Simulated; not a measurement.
Counterpoise correction, worked out

The pair of CO (SMILES [C-]#[O+], atoms 1–2) and CH$_{3}$I (SMILES CI, atoms 3–7), both closed shells, in one local arrangement (a lower one may exist), relaxed at PBE0-D4/def2-TZVP:

C1  (0.151, -0.065, -2.436)
O2  (-0.473, 0.064, -3.361)
C3  (0.284, -0.045, 1.214)
I4  (-1.745, 0.368, 0.719)
H5  (0.666, 0.806, 1.769)
H6  (0.298, -0.947, 1.817)
H7  (0.819, -0.182, 0.279)
(Å)

Program: an electronic-structure code. Basis: def2-TZVPPD. Cores are frozen in the correlated methods. Filled d shells of the heavier atoms are correlated. Core potentials replace the inner electrons of the atoms past krypton. The def2 sets are not built for correlating such inner shells, so the correlated values are less sure here.

CCSD(T) total energies in eV:

| system | geometry | basis functions | energy |
| --- | --- | --- | --- |
| pair | pair | all | -12248.97843 |
| CO | as in the pair | all (partner as ghosts) | -3079.25455 |
| CH$_{3}$I | as in the pair | all (partner as ghosts) | -9169.67872 |
| CO | as in the pair | its own | -3079.24753 |
| CH$_{3}$I | as in the pair | its own | -9169.66363 |
| CO | free (PBE0-D4 minimum) | its own | -3079.24785 |
| CH$_{3}$I | free (PBE0-D4 minimum) | its own | -9169.66398 |

Problem. Work out the interaction energy with and without the counterpoise correction, the superposition error, and the binding energy from the relaxed fragments.

Solution. Without correction: -12248.97843 − (-3079.24753) − (-9169.66363) = -0.06727 eV.
With correction (each fragment in the whole basis): -12248.97843 − (-3079.25455) − (-9169.67872) = -0.04516 eV = -1.04 kcal/mol.
The superposition error is the difference, 0.02211 eV, 33 % of the uncorrected value: each fragment borrows its partner's functions.
Deformation from the free shapes: 0.00032 eV for CO and 0.00035 eV for CH$_{3}$I.
Binding energy from relaxed fragments: -0.04516 + 0.00032 + 0.00035 = -0.04449 eV = -1.03 kcal/mol (electronic, without zero-point energy; negative means bound). For comparison, the corrected interaction energy by CCSD(T) at an estimated basis limit (MP2 extrapolated from triple and quadruple zeta, plus CCSD(T) − MP2 in triple zeta) is -0.059 eV; triple zeta with the correction binds less.

T1 diagnostic: at most 0.020.

For scale, one of the runs: CCSD(T)/def2-TZVPPD, 224 basis functions, launched by `dft run in.yaml --threads 4 --pin off --events-out ev --progress --plain --max-ram 9574MiB`. Time: 94 s of wall clock on 4 CPU threads of an Intel Xeon Platinum 8488C; the host was shared. Peak host memory: 4.2 GiB.
